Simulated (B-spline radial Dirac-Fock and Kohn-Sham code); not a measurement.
**Photoelectron lines of Cm⁺ at 3730 eV**

System: Cm⁺, configuration 1s2 2s2 2p6 3s2 3p6 3d10 4s2 4p6 4d10 4f14 5s2 5p6 5d10 5f7 6s2 6p6 7s2.

These are calculated numbers from an atomic code on a B-spline grid; the model is independent-particle photoionisation in a Dirac-Hartree-Slater potential with a Latter tail, all multipoles, thresholds from Dirac-Fock ΔSCF. The asymmetry parameter β is from the dipole term alone. Kinetic energies are from the vacuum level. Open shells are spread statistically over j, without multiplet splitting.

The last column is dσ/dΩ = σ/(4π) · [1 + β P₂(cos θ)] at θ = 90° from the polarisation vector of linearly polarised light.

| subshell | electrons | binding (eV) | kinetic (eV) | σ (kb) | β | dσ/dΩ (kb/sr) |
| --- | --- | --- | --- | --- | --- | --- |
| 4s | 2 | 1709.1 | 2020.9 | 8.75 | 1.64 | 0.124 |
| 4p1/2 | 2 | 1526.4 | 2203.6 | 10.6 | 1.54 | 0.193 |
| 4p3/2 | 4 | 1230.9 | 2499.1 | 29.8 | 1.50 | 0.599 |
| 4d3/2 | 4 | 941.8 | 2788.2 | 35.7 | 1.28 | 1.02 |
| 4d5/2 | 6 | 888.3 | 2841.7 | ? | ? | ? |
| 4f5/2 | 6 | 505.8 | 3224.2 | 23.0 | 1.08 | 0.846 |
| 4f7/2 | 8 | 491.8 | 3238.2 | 28.5 | 1.06 | 1.07 |
| 5s | 2 | 407.0 | 3323.0 | 2.66 | 1.69 | 0.0323 |
| 5p1/2 | 2 | 331.8 | 3398.2 | 3.02 | 1.68 | 0.0384 |
| 5p3/2 | 4 | 259.5 | 3470.5 | 7.58 | 1.61 | 0.117 |
| 5d3/2 | 4 | 146.8 | 3583.2 | 7.11 | 1.39 | 0.172 |
| 5d5/2 | 6 | 135.9 | 3594.1 | 9.66 | 1.42 | 0.223 |
| 5f5/2 | 3 | 19.18 | 3710.8 | 1.24 | 1.10 | 0.0442 |
| 5f7/2 | 4 | 17.79 | 3712.2 | 1.50 | 1.07 | 0.0552 |
| 6s | 2 | 72.60 | 3657.4 | 0.572 | 1.70 | 0.00672 |
| 6p1/2 | 2 | 47.94 | 3682.1 | 0.556 | 1.70 | 0.00658 |
| 6p3/2 | 4 | 35.44 | 3694.6 | 1.24 | 1.63 | 0.0180 |
| 7s | 2 | 11.91 | 3718.1 | 0.0703 | 1.71 | 0.000821 |

Question: What are σ and β for 4d5/2?

Answer: σ = 49.3 kb, the largest of all subshells and 22 % of the total, and β = 1.36, which gives dσ/dΩ = 1.27 kb/sr.

Run: 17 s of CPU time on 1 thread of Intel(R) Xeon(R) Platinum 8259CL CPU @ 2.50GHz (shared host), peak memory 0.49 GiB.
